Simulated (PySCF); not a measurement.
# Finite-field polarisability of F⁻ (fluorine, charge -1)

[Ne], closed-shell 1S. Computed with PySCF 2.14 in dyall-acv3z, with the non-relativistic Hamiltonian (point nucleus). Frozen: 1s2. Energy changes in a uniform field (μhartree):

```tsv
axis	F (au)	HF	MP2	CCSD	CCSD(T)
x	0.0053	-101.939	-132.045	-123.618	-130.690
x	0.0106	-408.214	-529.020	-495.225	-523.645
```

Derive α along x at CCSD(T) from the two fields.

With ΔE = −αF²/2 − γF⁴/24, α = −(16 ΔE(F) − ΔE(2F))/(6F²) = 9.300 bohr³.

And the mean polarisability at each level?

HF 7.255, MP2 9.397, CCSD 8.797, CCSD(T) 9.300 bohr³.

The polarisability of an anion needs two sets of diffuse s and p functions; this basis lacks them, so these values show the method and not the converged property.
